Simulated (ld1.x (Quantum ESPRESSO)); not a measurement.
**Building the TM potential for Hg (Z = 80) (PBEsol, scalar-relativistic).**

Input for ld1.x (Quantum ESPRESSO) 7.5:

```
&input
   title='Hg', zed=80., rel=1, dft='PBESOL', iswitch=3,
   config='[Xe] 4f14 5d10 6s2 6p0',
   nld=4, rlderiv=2.40, eminld=-11.0, emaxld=5.0, deld=0.04
 /
 &inputp
   pseudotype=2, tm=.true., lloc=1,
   nlcc=.true., new_core_ps=.true.,
   file_pseudopw='Hg.UPF', file_wfcaegen='ae.wfc', file_wfcncgen='nc.wfc', file_beta='beta', file_chi='chi'
 /
4
5S  1  0   2.00   0.00  0.90  0.90  0.0
5D  3  2  10.00   0.00  2.20  2.20  0.0
4F  4  3  14.00   0.00  0.50  0.50  0.0
5P  2  1   6.00   0.00  0.95  0.95  0.0
 &test
   configts(1)='4f14 5s2 5p6 5d10 6s2 6p0'
 /
```

Command:

```bash
ld1.x < Hg.in > Hg.out
```

The program printed (shortened: banner, matrices, multipoles, cross overlaps and the repeated all-electron block are left out):

```
[... start of the log left out ...]
     s(5D/5D) =  1.000000  <r> =   1.5000  <r2> =    2.6897  r(max) =   1.1682
     s(6S/6S) =  1.000000  <r> =   2.6813  <r2> =    8.2718  r(max) =   2.2100
     s(6P/6P) =  1.000000  <r> =   4.5556  <r2> =   25.2674  r(max) =   3.2559

     ------------------------ End of All-electron run ------------------------

     --------------------- Generating NC pseudopotential ---------------------

      Generating local pot.: lloc=1, matching radius rcloc =   0.9500

      Computing core charge for nlcc:

       r > 0.26 : true rho core
      Core charge pseudized with two Bessel functions
      Integrated core pseudo-charge :  36.60

      Wfc   5S  rcut= 0.899  Using Troullier-Martins method

      Wfc   5D  rcut= 2.210  Using Troullier-Martins method

      Wfc   4F  rcut= 0.506  Using Troullier-Martins method

     ------------------- End of pseudopotential generation -------------------

     Computing logarithmic derivative in   2.39706

       Warning: n=4, l=3 expected 0 nodes, found 1
       Setting wfc to zero for this iteration
       (This warning will only be printed once per wavefunction)

 %%%%%%%%%%%%%%%%%%%%%%%%%%%%%%%%%%%%%%%%%%%%%%%%%%%%%%%%%%%%%%%%%%%%%%%%%%%%%%
     Error in routine run_pseudo (1):
     Errors in PS-KS equation
 %%%%%%%%%%%%%%%%%%%%%%%%%%%%%%%%%%%%%%%%%%%%%%%%%%%%%%%%%%%%%%%%%%%%%%%%%%%%%%

     stopping ...
```

The run stopped because the pseudo-atom solver did not find the valence states with the expected number of nodes, which is the usual sign of a ghost state.

The run took about 0.49 s on one core of a shared server CPU.
